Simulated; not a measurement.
Reactions of `CN(C)B(F)F`.

Isolated molecules relaxed with PBE0-D4/def2-TZVP; ΔE leaves out vibrations. CBS: MP2 limit from def2 TZ/QZ plus the TZ coupled-cluster correction, frozen cores. This one scheme is used for every species. Functionals use def2-TZVPP. Elements past krypton have def2 core potentials. For Ga, In, Se outer-core shells are correlated without core-valence functions, which leaves a few kJ/mol of doubt a bond. Scalar relativity is left out up to krypton. One conformer a species, not always the lowest.

```csv
reaction,B2PLYP (kJ/mol),HF/CBS(def2) (kJ/mol),CCSD(T)/CBS(def2) (kJ/mol)
`CN(C)B(F)F` + H₂S → `FB(F)S` + dimethylamine,63,68,66
`CN(C)B(F)F` + acetaldehyde → `O=CCB(F)F` + dimethylamine,120,121,119
`CN(C)B(F)F` + `C[O][InH][Cl]` → `C[O][In]([CH3])[Cl]` + `CNB(F)F`,-59,-51,-60
`CN(C)B(F)F` + `CNBN` → `CNB(C)N` + `CNB(F)F`,-60,-58,-62
`CN(C)B(F)F` + `[F][Ga]([F])[SH]` → `C[S][Ga]([F])[F]` + `CNB(F)F`,-9,-8,-9
`CN(C)B(F)F` + `C[SeH]` → `C[Se]B(F)F` + dimethylamine,68,77,66
`CN(C)B(F)F` + H₂ → `FBF` + dimethylamine,97,82,102
`CN(C)B(F)F` + H–F → boron trifluoride + dimethylamine,-20,-38,-11
`CN(C)B(F)F` + `SS` → `CSS` + `CNB(F)F`,-28,-26,-27
```

Largest T1 diagnostic: 0.016, for `C[O][InH][Cl]`.

Wall-clock times of runs on species here (2 to 14 atoms): PBE0-D4/def2-TZVPP single point (21 runs), 0.05 to 4 s each; PBE0-D4/def2-TZVP vibrational analysis (18 runs), 0.15 s to 3.2 min each. They ran on 2 to 4 threads of various AMD EPYC, Arm Neoverse and Intel Xeon processors (where recorded). Some hosts were shared with other jobs. The program was a development build.
